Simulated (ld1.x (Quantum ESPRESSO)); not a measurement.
## Ge (Z = 32) PAW: all-electron and pseudo phase curves

ld1.x (Quantum ESPRESSO) 7.5 input, shortened:

```
&input
   title='Ge', zed=32., rel=1, dft='PBE', iswitch=3,
   config='[Ar] 3d10 4s1 4p3'
 /
 &inputp
   pseudotype=3, lpaw=.true., tm=.true., lloc=-2, rcloc=0.95,
   nlcc=.true., new_core_ps=.true., rcore=1.05,
   which_augfun='PSQ', rmatch_augfun_nc=.true.
 /
6
4S  1  0   1.00   0.00  1.25  1.55  0.0
4S  1  0   0.00   3.70  1.25  1.55  0.0
4P  2  1   3.00   0.00  1.55  2.10  0.0
4P  2  1   0.00   0.20  1.55  2.10  0.0
3D  3  2  10.00   0.00  0.85  1.05  0.0
3D  3  2   0.00   0.20  0.85  1.05  0.0
 &test
   configts(1)='3d10 4s1 4p3'
 /
```

The phase is arctan(r·u′/u) with u = r·R(r), unwrapped; energies in Ry, scanned from -4 to 5 Ry. A pole is an energy at which the radial function vanishes at the test radius. The pseudo phase is shifted by a multiple of π to meet the all-electron one at the reference energy, and phase errors are pseudo minus all-electron; the curves can meet again beyond the range given. Levels narrower than the energy grid can be missing from the lists of poles.

Problem. For each channel, where are the poles, and over which energies does the pseudopotential scatter like the atom?

Solution.

```tsv
channel	radius (bohr)	reference energy (Ry)	poles, all-electron	poles, pseudo	unbroken range about the reference energy with phases within 0.05 rad	phase error 1 Ry above the reference energy (rad)
s	2.29	-0.93	0.69	0.69	below 2.3	-0.000
p	2.29	-0.34	2.01	2.01	below 4.8	-0.000
d	2.29	-2.28	-2.24, 4.33	-2.24, 4.33	the whole range	+0.000
```

Phases in the d channel:

```tsv
E (Ry)	all-electron	pseudo
-4.00	1.350	1.350
-3.52	1.332	1.332
-3.04	1.306	1.306
-2.56	1.229	1.229
-2.08	-1.755	-1.755
-1.60	-1.844	-1.844
-1.12	-1.895	-1.895
-0.64	-1.954	-1.954
-0.16	-2.042	-2.042
0.32	-2.191	-2.191
0.80	-2.495	-2.495
1.28	-3.158	-3.158
1.76	-3.918	-3.918
2.24	-4.298	-4.298
2.72	-4.478	-4.478
3.20	-4.579	-4.579
3.68	-4.646	-4.646
4.16	-4.697	-4.697
4.64	-4.738	-4.738
```

The calculation behind this needed 2.1 s of wall time on one thread (processor not recorded).
